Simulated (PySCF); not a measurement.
CH4OZn (methylzinc hydroxide, CH3-Zn-OH), quintet, at the geometry of the source list (a higher spin typed on purpose: for a closed-shell molecule this is an excited state).

PySCF was given this input:
```python
from pyscf import gto, scf, dft

mol = gto.Mole()
mol.atom = '''
    Zn    0.06160000   -0.48140000    0.57550000
    C    -0.13200000    1.11290000   -0.60580000
    H    -0.85250000    1.82490000   -0.22400000
    H    -0.46840000    0.78110000   -1.58200000
    H     0.81160000    1.62810000   -0.73100000
    O     0.29420000   -2.16020000    0.89350000
    H     0.28540000   -2.70540000    1.67390000
'''
mol.basis = 'def2-svp'
mol.spin = 4
mol.verbose = 4
mol.build()

mf = dft.ROKS(mol)
mf.xc = 'b3lyp'
mf.kernel()
```

Q: Give the number of basis functions at the level B3LYP/def2-SVP (PySCF).

A: 79

Q: Estimate the Mulliken (on the basis functions themselves) charges in atom order that B3LYP/def2-SVP returns for this input.

A: Zn1 -0.20, C2 -0.01, H3 0.07, H4 0.06, H5 0.07, O6 -0.01, H7 0.02

Q: Predict the total energy from B3LYP/def2-SVP.

A: -1894.3729 Eh

Q: What nuclear repulsion energy does B3LYP/def2-SVP give?

A: 171.4978 Eh

Q: What is the computed dipole moment (B3LYP/def2-SVP)?

A: 1.89 D

These values belong to the state on which the SCF converged, which isn't shown to be the lowest.
